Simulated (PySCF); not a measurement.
C3H9Al, charge +1, doublet, at a GFN2-xTB geometry (such geometries of metal compounds can be far from the true shape) (a state made from the parent by changing its charge; the spin is typed, not shown lowest).

The PySCF input:
```python
from pyscf import gto, scf, dft, solvent

mol = gto.Mole()
mol.atom = '''
    Al   -0.11446172   -0.10940465   -0.01753769
    C    -1.49979537   -1.50778230   -0.16361042
    H    -1.86089450   -1.59921117   -1.19653186
    H    -2.36761923   -1.28415976    0.46986154
    H    -1.10113011   -2.48218764    0.14955772
    C     0.09120760    1.68536529   -0.95856661
    H     1.10890985    1.76911991   -1.35021528
    H    -0.09634888    2.48298583   -0.23549792
    H    -0.63939284    1.72991558   -1.76839092
    C     1.55967924   -0.03224286    1.14475683
    H     1.61596175    0.94678499    1.62780941
    H     2.43346165   -0.18571649    0.50690658
    H     1.48850597   -0.82731147    1.88901192
'''
mol.basis = '6-31g'
mol.charge = 1
mol.spin = 1
mol.verbose = 4
mol.build()

mf = dft.UKS(mol)
mf.xc = 'pbe0'
mf = mf.PCM()
mf.with_solvent.method = 'IEF-PCM'
mf.with_solvent.eps = 1.8819
mf.kernel()
mf.analyze()
```

Question: What does this run give for the total energy, number of basis functions, <S^2>, nuclear repulsion energy, HOMO energy?

Answer: 
| Quantity | Value |
|---|---|
| total energy | -361.5723 Eh |
| number of basis functions | 58 |
| <S^2> | 0.760 |
| nuclear repulsion energy | 148.9073 Eh |
| HOMO energy | -10.86 eV |

These values belong to the state on which the SCF converged, which isn't shown to be the lowest.

Question: Roughly what does it cost on one core?

Answer: around 50 core-seconds (rough).
